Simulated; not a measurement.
The numbers below are computed, except where a source is named.
Neutral meitnerium, 109 electrons, occupied as [Rn] 5f14 6d7 7s2 (a chosen configuration; the ground configuration is not known). Code: a radial shooting solver on a logarithmic mesh with Libxc functionals. Model: Dirac Kohn-Sham, PBE, spin-unpolarised, spherical densities, finite nucleus; open shells fill j = l - 1/2 first; Fermi nuclear charge, rms radius 6.02 fm (estimated from 0.836 A^(1/3) + 0.57 fm).

Unscreened Slater integrals over Kohn-Sham orbitals (hartree). Large and small components are both included. Empty in this configuration: 7p1/2.

| integral | value |
|---|---|
| F0(6d5/2,6d5/2) | 0.43636 |
| F2(6d5/2,6d5/2) | 0.22422 |
| F4(6d5/2,6d5/2) | 0.14723 |
| F0(6d5/2,6d3/2) | 0.45606 |
| F2(6d5/2,6d3/2) | 0.23453 |
| G2(6d5/2,6d3/2) | 0.23320 |
| G4(6d5/2,6d3/2) | 0.15371 |
| F0(6d5/2,7s1/2) | 0.36949 |
| G2(6d5/2,7s1/2) | 0.14365 |
| F0(6d5/2,6p3/2) | 0.51784 |
| F2(6d5/2,6p3/2) | 0.24398 |
| G1(6d5/2,6p3/2) | 0.27305 |
| G3(6d5/2,6p3/2) | 0.17010 |
| F0(6d5/2,7p1/2) | 0.29837 |
| G3(6d5/2,7p1/2) | 0.068916 |
| F0(6d3/2,6d3/2) | 0.47865 |
| F2(6d3/2,6d3/2) | 0.24871 |
| F0(6d3/2,7s1/2) | 0.38002 |
| G2(6d3/2,7s1/2) | 0.12943 |
| F0(6d3/2,6p3/2) | 0.55191 |
| F2(6d3/2,6p3/2) | 0.27306 |
| G1(6d3/2,6p3/2) | 0.32326 |
| G3(6d3/2,6p3/2) | 0.20121 |
| F0(6d3/2,7p1/2) | 0.30376 |
| G1(6d3/2,7p1/2) | 0.086052 |
| F0(7s1/2,7s1/2) | 0.33344 |
| F0(7s1/2,6p3/2) | 0.40820 |
| G1(7s1/2,6p3/2) | 0.055517 |
| F0(7s1/2,7p1/2) | 0.28033 |
| G1(7s1/2,7p1/2) | 0.17363 |
| F0(6p3/2,6p3/2) | 0.67647 |
| F2(6p3/2,6p3/2) | 0.36988 |
| F0(6p3/2,7p1/2) | 0.31712 |
| G2(6p3/2,7p1/2) | 0.019553 |
| F0(7p1/2,7p1/2) | 0.24700 |

The run behind this took 0.22 s (wall time) on one thread (processor not recorded).
